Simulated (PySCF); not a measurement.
This PySCF input asks for the NMR shieldings of `CCN[SiH2]SC(C)C`, C5H15NSSi; the geometry comes from GFN2-xTB.

```python
import basis_set_exchange as bse
import numpy as np
from pyscf import gto, dft
from pyscf.prop import nmr

atoms = """
C    -4.005450    0.668759    0.021068
C    -3.267572   -0.608289    0.412849
N    -1.923394   -0.368746    0.870642
Si   -0.605087   -0.249265   -0.201247
S     1.029077    0.264392    1.075635
C     2.412069    0.237621   -0.139807
C     3.509317    1.162871    0.361774
C     2.914916   -1.184347   -0.320049
H    -3.457341    1.189272   -0.760346
H    -4.098433    1.330179    0.879946
H    -5.000794    0.431864   -0.345543
H    -3.203063   -1.273066   -0.450057
H    -3.825863   -1.124872    1.201095
H    -1.895443    0.158784    1.730514
H    -0.648789    0.773482   -1.257112
H    -0.412520   -1.560393   -0.821840
H     2.005338    0.617634   -1.080146
H     3.124943    2.170963    0.493555
H     3.880563    0.810253    1.320988
H     4.333779    1.189204   -0.348543
H     3.749025   -1.200190   -1.020243
H     2.127327   -1.829258   -0.702568
H     3.252642   -1.579869    0.635391
"""
names = dict.fromkeys(["C", "N", "Si", "S", "H"], "pcSseg-1")
basis = {el: gto.basis.parse(bse.get_basis(n, elements=[el], fmt="nwchem")) for el, n in names.items()}
mol = gto.M(atom=atoms, basis=basis, charge=0, verbose=0)
mf = dft.RKS(mol, xc="PBE0")
mf.grids.level = 2
mf.grids.alignment = dft.numint.BLKSIZE   # the property module wants whole blocks of grid points
mf.conv_tol = 1e-9
mf.kernel()

calc = nmr.RKS(mf)   # GIAO
C = mf.mo_coeff
Co = C[:, mf.mo_occ > 0]
resp = mf.gen_response(singlet=True, hermi=2)
def vind(x):   # induced exchange potential for any number of trial vectors
    d = np.einsum("pi,xij,qj->xpq", C, 2 * x.reshape(-1, C.shape[1], Co.shape[1]), Co, optimize=True)
    return np.einsum("xpq,pi,qj->xij", resp(d - d.transpose(0, 2, 1)), C, Co, optimize=True).ravel()
mo1, _ = nmr.rhf.solve_mo1(calc, with_cphf=vind)
sigma = calc.kernel(mo1)
for i, s in enumerate(sigma):   # ppm
    w = np.linalg.eigvalsh((s + s.T) / 2)
    print("%2d %-2s iso %8.1f  s11 %8.1f  s22 %8.1f  s33 %8.1f" % (i, mol.atom_pure_symbol(i), w.mean(), *w))
```

Problem. What does it print?

Solution. 
```
 0 C  iso    164.5  s11    145.6  s22    162.4  s33    185.4
 1 C  iso    145.0  s11    120.4  s22    145.5  s33    169.1
 2 N  iso    235.1  s11    199.8  s22    228.2  s33    277.3
 3 Si iso    375.5  s11    334.6  s22    356.7  s33    435.1
 4 S  iso    615.6  s11    434.9  s22    507.5  s33    904.2
 5 C  iso    149.5  s11    129.3  s22    152.8  s33    166.2
 6 C  iso    158.7  s11    136.9  s22    152.5  s33    186.6
 7 C  iso    157.1  s11    136.8  s22    150.5  s33    183.9
 8 H  iso     30.4  s11     26.4  s22     30.2  s33     34.7
 9 H  iso     30.7  s11     27.3  s22     29.0  s33     35.8
10 H  iso     30.7  s11     26.4  s22     27.4  s33     38.2
11 H  iso     29.0  s11     23.9  s22     29.2  s33     33.9
12 H  iso     28.5  s11     22.3  s22     28.0  s33     35.2
13 H  iso     31.5  s11     22.0  s22     32.8  s33     39.8
14 H  iso     26.1  s11     22.0  s22     25.8  s33     30.5
15 H  iso     26.5  s11     22.5  s22     26.2  s33     30.7
16 H  iso     29.0  s11     24.6  s22     28.7  s33     33.8
17 H  iso     30.2  s11     25.2  s22     28.6  s33     36.7
18 H  iso     30.4  s11     27.0  s22     28.6  s33     35.7
19 H  iso     30.4  s11     25.7  s22     27.4  s33     38.0
20 H  iso     30.5  s11     25.8  s22     27.5  s33     38.1
21 H  iso     30.1  s11     24.7  s22     29.9  s33     35.6
22 H  iso     30.4  s11     27.4  s22     28.6  s33     35.3
```

These numbers come from an equivalent density-fitted implementation of the same equations, which agrees with the script to about 0.01 ppm for H and up to a few tenths of a ppm for heavy atoms, so last digits may differ.

Problem. Turn these shieldings into chemical shifts. References, each an isolated molecule treated in the same way: ¹³C (σref 186.93) and ²⁹Si (σref 349.16) and ¹H (σref 31.72) against TMS; NH3 for ¹⁵N (σref 267.73); ³³S (σref 503.73) vs CS2.

Solution. Averaging equivalent atoms: C 1: 41.9; C 5: 37.5; C 6/7: 29.1; C 0: 22.5; N 2: 32.6; Si 3: -26.3; S 4: -112; H 14/15: 5.43; H 11/12: 2.96; H 16: 2.68; H 17/18/19/20/21/22: 1.39; H 8/9/10: 1.13; H 13: 0.18 ppm. Experimental scales use liquid or dissolved standards, which lie at an offset from isolated NH3 (liquid NH3: subtract about 20 ppm).

Size and cost of the density-fitted run: 225 basis functions, 68 s wall time on 1 thread of an Arm Neoverse V1, shared host; peak memory 1 GiB.
